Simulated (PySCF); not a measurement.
## Telling isomers of C6H13FOSi apart by NMR

No solvent model, one averaged value for each set of equivalent atoms, single conformer, no relativistic terms. Shieldings: GIAO PBE0/pcSseg-1; geometry from GFN2-xTB; PySCF.

Scale: 1H (31.72 ppm), 13C (186.93 ppm) against TMS (reference shieldings calculated alike). Splittings of carbon signals by F and P are missing where no couplings were computed. Where no couplings were computed, multiplicities follow the n + 1 count of equivalent neighbours, and m marks all less simple cases (inequivalent or close neighbours, rings, F or P nearby). Shifts are as computed. Against solution values, carbons near 30 ppm lie about +3 ppm off and those near 130 ppm about +5 ppm. Of 1309 compounds with measured shifts, 239 miss one by over three times the rms of a fit or turn the order of signals round; such compounds aren't used in these exercises.

(1) Tabulate the signals of `CC/C(=C/[SiH2]CF)OC`, `C[SiH2]OC/C(C)=C\CF`, `CO[Si@@H]1CC[C@@H]1[C@@H](C)F` and their relative energies.

(2) What is the quickest way to tell CC/C(=C/[SiH2]CF)OC from CO[Si@@H]1CC[C@@H]1[C@@H](C)F?

(3) What is the quickest way to tell C[SiH2]OC/C(C)=C\CF from CO[Si@@H]1CC[C@@H]1[C@@H](C)F?

(4) What is the quickest way to tell CC/C(=C/[SiH2]CF)OC from C[SiH2]OC/C(C)=C\CF?

## Answers

(1) 
| SMILES | carbon types | δC | δH | E rel. (kcal/mol) |
| --- | --- | --- | --- | --- |
| CC/C(=C/[SiH2]CF)OC | 1×C 1×CH 2×CH2 2×CH3 | 180.7, 90.6, 78.9, 54.9, 26.2, 12.5 | 4.94 (m, 2H), 4.56 (m, 1H), 4.45 (m, 2H), 3.85 (s, 3H), 2.25 (q, 2H), 1.23 (t, 3H) | 35.1 |
| C[SiH2]OC/C(C)=C\CF | 1×C 1×CH 2×CH2 2×CH3 | 157.6, 126.6, 80.5, 66.6, 23.1, -2.6 | 5.86 (m, 1H), 5.19 (m, 2H), 5.06 (q, 2H), 4.54 (s, 2H), 2.07 (s, 3H), 0.24 (t, 3H) | 6.3 |
| CO[Si@@H]1CC[C@@H]1[C@@H](C)F | 2×CH 2×CH2 2×CH3 | 95.2, 53.7, 48.8, 22.9, 18.8, 18.5 | 5.54 (m, 1H), 4.96 (m, 1H), 3.90 (s, 3H), 1.85 (m, 1H), 1.82 (m, 1H), 1.77 (m, 1H), 1.55 (m, 1H), 1.31 (m, 3H), 1.24 (m, 1H) | 0.0 |

Energies are electronic energies at PBE0/pcSseg-1 on these geometries, without zero-point or thermal terms, each for the one conformer computed, which needn't be the lowest.

(2) Both give the same number of carbon signals, but DEPT or the intensities differ. The first has an alkene carbon bearing oxygen (C) at 180.7 ppm, the second an sp3 CH bonded to Si at 48.8 ppm. Their most deshielded carbons lie at 180.7 and 95.2 ppm. In the proton spectra the most deshielded non-exchanging signals are 4.94 (m, 2H) and 5.54 (m, 1H).

(3) Both give the same number of carbon signals, but DEPT or the intensities differ. The first has a fully substituted alkene carbon (C) at 157.6 ppm, the second an sp3 CH bonded to Si at 48.8 ppm. Their most deshielded carbons lie at 157.6 and 95.2 ppm.

(4) Both give the same number of carbon signals, with the same numbers of each carbon type, so the positions decide. The first has an allylic sp3 CH2 at 26.2 ppm, the second an alkene CH at 126.6 ppm. Their most deshielded carbons lie at 180.7 and 157.6 ppm. In the proton spectra the most deshielded non-exchanging signals are 4.94 (m, 2H) and 5.86 (m, 1H).

Run times: 3 timed runs behind this (PBE0/pcSseg-1 NMR shielding; inputs of 22 atoms) needed 88 to 89 s of wall time each, on one thread of Arm Neoverse N1. The hosts were shared, so the times are rough.
